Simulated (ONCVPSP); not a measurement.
**Transferability test, ONCV potential for U**

- Element: uranium
- Generator: ONCVPSP 4.0.1
- Type: optimised norm-conserving Vanderbilt (ONCV)
- Functional: PBE
- Relativity: scalar-relativistic
- Frozen core: [Xe] 4f14
- Valence charge: 24
- Reference configuration: 5d10 5f3 6s2 6p6 6d1.5 7s1.5
- Partial waves: 6s+7s: rc 2.35 bohr, ncon 4, nbas 7, qcut 6.6 1/bohr, 2 projectors; 6p: rc 2.60 bohr, ncon 4, nbas 7, qcut 4.5 1/bohr, 2 projectors, debl 2 Ha; 5d+6d: rc 1.45 bohr, ncon 4, nbas 9, qcut 10.7 1/bohr, 2 projectors; 5f: rc 1.45 bohr, ncon 4, nbas 9, qcut 13.2 1/bohr, local
- Local potential: the f channel
- Core correction: polynomial model core, fcfact 0.2

Energies are relative to the spin-unpolarised reference configuration 5d10 5f3 6s2 6p6 6d1.5 7s1.5; without spin polarisation the order of configurations can differ from experiment.

(1) Give the all-electron excitation energy and the error of the potential for: 5d10 5f3 6s2 6p6 6d1 7s2; 5d10 5f3 6s2 6p6 6d1 7s1; 5d10 5f3 6s2 6p6 6d1 7s0; 5d10 5f4 6s2 6p6 6d1 7s0.

Note: ghosts flagged at negative energy: s at -326.9 eV, p at -61.0 eV; no localised positive-energy state flagged. A true bound ghost makes a file unfit for plane-wave use.

Answers

(1)

| valence configuration | charge | ΔE all-electron (eV) | error AE − PS (meV) |
| --- | --- | --- | --- |
| 5d10 5f3 6s2 6p6 6d1 7s2 | 0 | -0.971 | +1.1 |
| 5d10 5f3 6s2 6p6 6d1 7s1 | +1 | 5.735 | -2.4 |
| 5d10 5f3 6s2 6p6 6d1 7s0 | +2 | 17.783 | -8.2 |
| 5d10 5f4 6s2 6p6 6d1 7s0 | +1 | 7.001 | -27 |

The ONCVPSP run behind this took 7 s of wall time on one thread (processor not recorded).
